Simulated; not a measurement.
Reactions of C2H9BSi (`CB[SiH2]C`).

Isolated molecules relaxed with PBE0-D4/def2-TZVP; ΔE leaves out vibrations. CCSD(T)/CBS adds triple-zeta CCSD(T) − MP2 to the extrapolated MP2 energy (def2 sets, frozen cores). This one scheme is used for every species, atoms too. DFT in def2-TZVPP. Open shells (•) are unrestricted, without spin–orbit coupling. Spin–orbit coupling would lower the free atoms: a little for B, C, Si. For Ge outer-core shells are correlated without core-valence functions, so the limit isn't a true one: a few kJ/mol of doubt a bond, and 10 to 20 or more in all where bonds break to atoms. Scalar relativity is left out up to krypton. Each species was taken in one conformer, which may not be the lowest.

| reaction | ωB97M-V (kJ/mol) | ωB97X-V (kJ/mol) |
| --- | --- | --- |
| `CB[SiH2]C` + `O[SiH3]` → `C[SiH2]BO[SiH3]` + CH₄ | -135 | -135 |
| `CB[SiH2]C` + `C#CS` → `C#CSB[SiH2]C` + CH₄ | -76 | -71 |
| `CB[SiH2]C` + `Cl[SiH2][NH][GeH3]` → `CB[SiH2][SiH2]Cl` + `C[NH][GeH3]` | 148 | 139 |
| `CB[SiH2]C` → `BC` + `C[SiH]` | 206 | 224 |
| `CB[SiH2]C` → `CBC` + `[SiH2]` | 196 | 214 |
| `CB[SiH2]C` → B• + 2 C• + 9 H• + Si• | 4613 | 4617 |
| `CB[SiH2]C` → `CB(C)[SiH3]` | -14 | -13 |
| `CB[SiH2]C` + `BS` → `BS[SiH2]BC` + CH₄ | -61 | -60 |

(1) Give the CCSD(T)/CBS values in the same order. (Best estimate.)

Largest T1 diagnostic: 0.015, for `BS`.

Answers

(1) The calculation gave: -135, -80, 145, 213, 204, 4591, -13, -65 kJ/mol.

Wall times of runs on species here (3 to 14 atoms): PBE0-D4/def2-TZVPP single point (16 runs), 0.25 to 6.5 s each; wB97X-V/def2-TZVPP single point (16 runs), 0.7 to 17 s each; PBE0-D4/def2-TZVP relaxation (16 runs), 0.85 s to 2 min each; CCSD(T)/def2-TZVPP single point (16 runs), 0.35 s to 9.4 min each. They ran on 2 to 4 threads of various AMD EPYC, Arm Neoverse and Intel Xeon processors (where recorded). Some hosts were shared with other jobs. The program was a development build.
